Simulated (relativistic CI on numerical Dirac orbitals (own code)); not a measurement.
**Radial parameters of Fm I**

Method of calculation: Dirac-Coulomb-Breit CI, KLI orbitals optimised for each configuration, model QED, valence Slater integrals scaled by 0.85, P86 correlation energy added to each configuration (own radial code, finite nucleus).

Slater integrals F^k, G^k are unscaled and averaged over j, outside the closed core [Rn]; ζ comes from projecting the Hamiltonian with its Breit term on Σ l·s of the shell.

- 5f12.7s2: F^2(5f,5f) = 87565, F^4(5f,5f) = 56818, F^6(5f,5f) = 41608, ζ(5f) = 4199.8 cm⁻¹; <r>(5f) = 1.129, <r^2>(5f) = 1.606 (bohr units).
- 5f12.7s.7p: F^2(5f,5f) = 87885, F^4(5f,5f) = 57040, F^6(5f,5f) = 41774, ζ(5f) = 4186.4, G^3(5f,7s) = 3180.4, F^2(5f,7p) = 4533.2, G^2(5f,7p) = 1045.5, G^4(5f,7p) = 904.31, G^1(7s,7p) = 18966, ζ(7p) = 2696.9 cm⁻¹; <r>(5f) = 1.124, <r^2>(5f) = 1.581, <r>(7s) = 3.853, <r^2>(7s) = 16.99, <r>(7p) = 6.121, <r^2>(7p) = 43.23 (bohr units).
- 5f12.7s.7d: F^2(5f,5f) = 87922, F^4(5f,5f) = 57065, F^6(5f,5f) = 41792, ζ(5f) = 4177.7, G^3(5f,7s) = 3501.8, F^2(5f,7d) = 1496.9, F^4(5f,7d) = 688.66, G^1(5f,7d) = 745.95, G^3(5f,7d) = 544.9, G^5(5f,7d) = 405.53, G^2(7s,7d) = 1237.6, ζ(7d) = 172.95 cm⁻¹; <r>(5f) = 1.123, <r^2>(5f) = 1.575, <r>(7s) = 3.693, <r^2>(7s) = 15.57, <r>(7d) = 15.23, <r^2>(7d) = 261 (bohr units).

In this model ζ of a weakly bound d, f or g electron outside closed shells comes out too small, for d by up to a factor of two or three and at times with the wrong sign; that of an outer p electron is too small as well.

For a near-neutral ion this model can misplace configurations by up to about 10,000 cm⁻¹ (more where the count of f electrons changes) and terms by 10 to 25 % of their spread. Rates follow the energies as ν³ (E1, M1) or ν⁵ (E2), so they and the lifetimes can be off by large factors. The fine structure of a lone outer electron comes out too small, for d and f at times inverted, and misplaced configurations move strength between like terms.

Averages of the first 10 configurations, taken without configuration mixing, which lowers the lowest level and can move excited configurations by several eV; other configurations of the list can lie among them:

```
Configuration  Parity  States  Average energy above the lowest level (eV)
     5f12.7s2    even      91                                         2.4
   5f12.7s.7p     odd    1092                                         4.8
   5f12.7s.7d    even    1820                                         7.0
   5f12.7s.6d    even    1820                                         5.4
      5f13.7s     odd      28                                         5.7
   5f12.7s.8s    even     364                                         6.1
  5f11.7s2.6d     odd    3640                                         6.6
      5f13.7p    even      84                                         7.6
   5f12.7s.8p     odd    1092                                         6.8
   5f12.6d.7p     odd    5460                                         8.2
```

Run time: the calculation behind this needed 3.1 s of wall time on one thread of Arm Neoverse V2. The host was shared with other jobs.
